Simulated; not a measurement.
Reactions of `CN([SiH3])[SiH2]O`.

Calculated with an electronic-structure code (gas phase, PBE0-D4/def2-TZVP geometries, no zero-point term in ΔE). CCSD(T)/CBS is the MP2 limit (def2-TZVPP, def2-QZVPP) plus CCSD(T) − MP2 in def2-TZVPP, frozen cores. This one scheme is used for every species. Open shells (•) are unrestricted, without spin–orbit coupling. One conformer a species, not always the lowest.

(1) Order these by ΔE at CCSD(T)/CBS, lowest first. (Best estimate.)
A. `CN([SiH3])[SiH2]O` + `OC([SiH3])Cl` → `O[SiH2]C(O)Cl` + `CN([SiH3])[SiH3]`
B. `CN([SiH3])[SiH2]O` + `NBO` → `NBO[SiH3]` + `CN[SiH2]O`
C. `CN([SiH3])[SiH2]O` + H–F → `CN([SiH3])[SiH2]F` + H₂O
D. `CN([SiH3])[SiH2]O` + `C[SiH](O)F` → `O[SiH2]C[SiH](O)F` + `CN[SiH3]`
E. `CN([SiH3])[SiH2]O` + `CN[SiH3]` → `CN([SiH3])[SiH3]` + `CN[SiH2]O`
F. `CN([SiH3])[SiH2]O` → `C[N][SiH2]O`• + `[SiH3]`•
G. `CN([SiH3])[SiH2]O` + `[AlH2][Cl]` → `O[SiH2][AlH][Cl]` + `CN[SiH3]`

Largest T1 diagnostic: 0.015, for `[SiH3]`•.

## Answers

(1) C (-0.51 eV), B (-0.38 eV), E (-0.03 eV), A (+0.10 eV), D (+0.52 eV), G (+0.86 eV), F (+4.71 eV).

Wall-clock times of runs on species here: PBE0-D4/def2-TZVP vibrational analysis (15 runs), 0.8 s to 2.9 min each. They ran on 2 to 4 threads of various AMD EPYC, Arm Neoverse and Intel Xeon processors (where recorded). Some shared hosts; development build.
